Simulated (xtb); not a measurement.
xtb input (GFN2-xTB):

```bash
xtb mol.xyz --gfn 2 --ohess tight --chrg -1 --uhf 1
```
mol.xyz:
```
3

Hg     0.01256578     0.02347810    -0.00734857
Br    -0.22589677     1.94013805    -1.47132239
Br     0.25469740    -1.89541354     1.49763020
```

Output:

```
-----------------------------------------------------------
     |                   =====================                   |
     |                           x T B                           |
     |                   =====================                   |
     |                         S. Grimme                         |
     |          Mulliken Center for Theoretical Chemistry        |
     |                    University of Bonn                     |
      -----------------------------------------------------------

   xtb is free software: you can redistribute it and/or modify it under
   the terms of the GNU Lesser General Public License as published by
   the Free Software Foundation, either version 3 of the License, or
   (at your option) any later version.

   xtb is distributed in the hope that it will be useful,
   but WITHOUT ANY WARRANTY; without even the implied warranty of
   MERCHANTABILITY or FITNESS FOR A PARTICULAR PURPOSE.  See the
   GNU Lesser General Public License for more details.

   Cite this work as:
   * C. Bannwarth, E. Caldeweyher, S. Ehlert, A. Hansen, P. Pracht,
     J. Seibert, S. Spicher, S. Grimme, WIREs Comput. Mol. Sci., 2020, 11,
     e01493. DOI: 10.1002/wcms.1493

   for GFN2-xTB:
   * C. Bannwarth, S. Ehlert and S. Grimme., J. Chem. Theory Comput., 2019,
     15, 1652-1671. DOI: 10.1021/acs.jctc.8b01176
   for GFN1-xTB:
   * S. Grimme, C. Bannwarth, P. Shushkov, J. Chem. Theory Comput., 2017,
     13, 1989-2009. DOI: 10.1021/acs.jctc.7b00118
   for GFN0-xTB:
   * P. Pracht, E. Caldeweyher, S. Ehlert, S. Grimme, ChemRxiv, 2019, preprint.
     DOI: 10.26434/chemrxiv.8326202.v1
   for GFN-FF:
   * S. Spicher and S. Grimme, Angew. Chem. Int. Ed., 2020, 59, 15665-15673.
     DOI: 10.1002/anie.202004239

   for ALPB and GBSA implicit solvation:
   * S. Ehlert, M. Stahn, S. Spicher, S. Grimme, J. Chem. Theory Comput.,
     2021, 17, 4250-4261. DOI: 10.1021/acs.jctc.1c00471

   for ddCOSMO and CPCM-X implicit solvation:
   * M. Stahn, S. Ehlert, S. Grimme, J. Phys. Chem. A,
     2023, XX, XXXX-XXXX. DOI: 10.1021/acs.jpca.3c04382

   for DFT-D4:
   * E. Caldeweyher, C. Bannwarth and S. Grimme, J. Chem. Phys., 2017,
     147, 034112. DOI: 10.1063/1.4993215
   * E. Caldeweyher, S. Ehlert, A. Hansen, H. Neugebauer, S. Spicher,
     C. Bannwarth and S. Grimme, J. Chem. Phys., 2019, 150, 154122.
     DOI: 10.1063/1.5090222
   * E. Caldeweyher, J.-M. Mewes, S. Ehlert and S. Grimme, Phys. Chem. Chem. Phys.
     2020, 22, 8499-8512. DOI: 10.1039/D0CP00502A

   for sTDA-xTB:
   * S. Grimme and C. Bannwarth, J. Chem. Phys., 2016, 145, 054103.
     DOI: 10.1063/1.4959605

   in the mass-spec context:
   * V. Asgeirsson, C. Bauer and S. Grimme, Chem. Sci., 2017, 8, 4879.
[...]
     2  35 Br   0.428 --     1 Hg   0.428
     3  35 Br   0.428 --     1 Hg   0.428
 ---------------------------------------------------------------------------

Topologies differ in total number of bonds
Writing topology from bond orders to xtbtopo.mol

molecular dipole:
                 x           y           z       tot (Debye)
 q only:       -0.046      -0.429      -0.504
   full:       -0.055      -0.604      -0.726       2.405
molecular quadrupole (traceless):
                xx          xy          yy          xz          yz          zz
 q only:       15.693       3.649     -13.494      -2.915      22.388      -2.199
  q+dip:       20.865       4.835     -17.907      -3.872      29.620      -2.958
   full:       21.696       5.007     -18.565      -4.017      30.581      -3.132

           -------------------------------------------------
          |                Geometry Summary                 |
           -------------------------------------------------

      molecular mass/u    :      360.4062226
   center of mass at/Å    :        0.0057944      -0.1328012      -0.1917477
  moments of inertia/u·Å² :        0.1132905E+03   0.1477712E+04   0.1591002E+04
rotational constants/cm⁻¹ :        0.1488001E+00   0.1140793E-01   0.1059560E-01

           -------------------------------------------------
          |               Frequency Printout                |
           -------------------------------------------------
 projected vibrational frequencies (cm⁻¹)
eigval :       -0.00    -0.00    -0.00     0.00     0.00     0.00
eigval :       11.82    77.48    82.31
 reduced masses (amu)
   1: 83.74   2:143.89   3:134.89   4:145.24   5:111.42   6:119.10   7:117.86   8: 95.47
   9:129.61
 IR intensities (km·mol⁻¹)
   1:  3.14   2:  2.42   3:  1.50   4:  2.37   5:  2.55   6:  0.96   7:  3.39   8:  0.75
   9: 11.17
 Raman intensities (Ä⁴*amu⁻¹)
   1:  0.00   2:  0.00   3:  0.00   4:  0.00   5:  0.00   6:  0.00   7:  0.00   8:  0.00
   9:  0.00
 output can be read by thermo (or use thermo option).
 writing <g98.out> molden fake output.
 recommended (thermochemical) frequency scaling factor: 1.0
           -------------------------------------------------
          |             Thermodynamic Functions             |
           -------------------------------------------------

c2v symmetry found (for desy threshold:  0.10E+00) used in thermo

          ...................................................
          :                      SETUP                      :
          :.................................................:
          :  # frequencies                           3      :
          :  # imaginary freq.                       0      :
          :  linear?                             false      :
          :  only rotor calc.                    false      :
          :  symmetry                              c2v      :
          :  rotational number                       2      :
          :  scaling factor                  1.0000000      :
          :  rotor cutoff                   50.0000000 cm⁻¹ :
          :  imag. cutoff                  -20.0000000 cm⁻¹ :
          :.................................................:

    mode    ω/cm⁻¹     T·S(HO)/kcal·mol⁻¹    T·S(FR)/kcal·mol⁻¹   T·S(vib)
   ------------------------------------------------------------------------
       1     11.82    -2.28959 (  0.31%)    -1.48347 ( 99.69%)    -1.48598
       2     77.48    -1.17879 ( 85.22%)    -0.92673 ( 14.78%)    -1.14154
       3     82.31    -1.14338 ( 88.02%)    -0.90881 ( 11.98%)    -1.11528
   ------------------------------------------------------------------------

   temp. (K)  partition function   enthalpy   heat capacity  entropy
                                   cal/mol     cal/K/mol   cal/K/mol   J/K/mol
 298.15  VIB   176.                 1546.983      4.663     12.554
Note: The following floating-point exceptions are signalling: IEEE_DENORMAL
normal termination of xtb
         ROT  0.623E+06              888.752      2.981     29.497
         INT  0.110E+09             2435.735      7.644     42.050
         TR   0.662E+28             1481.254      4.968     43.520
         TOT                        3916.9892    12.6120    85.5702   358.0258

       T/K    H(0)-H(T)+PV         H(T)/Eh          T*S/Eh         G(T)/Eh
   ------------------------------------------------------------------------
    298.15    0.624212E-02    0.663308E-02    0.406572E-01   -0.340241E-01
   ------------------------------------------------------------------------

         :::::::::::::::::::::::::::::::::::::::::::::::::::::
         ::                  THERMODYNAMIC                  ::
         :::::::::::::::::::::::::::::::::::::::::::::::::::::
         :: total free energy          -9.347644729760 Eh   ::
         ::.................................................::
         :: total energy               -9.313620639118 Eh   ::
         :: zero point energy           0.000390961618 Eh   ::
         :: G(RRHO) w/o ZPVE           -0.034415052259 Eh   ::
         :: G(RRHO) contrib.           -0.034024090642 Eh   ::
         :::::::::::::::::::::::::::::::::::::::::::::::::::::

optimized geometry written to: xtbopt.xyz

           -------------------------------------------------
          | TOTAL ENERGY               -9.313620639118 Eh   |
          | TOTAL ENTHALPY             -9.306987557864 Eh   |
          | TOTAL FREE ENERGY          -9.347644729760 Eh   |
          | GRADIENT NORM               0.000012272242 Eh/α |
          | HOMO-LUMO GAP               7.057497634282 eV   |
           -------------------------------------------------

------------------------------------------------------------------------
------------------------------------------------------------------------
 total:
 SCF:
 ANC optimizer:
 analytical hessian:
```
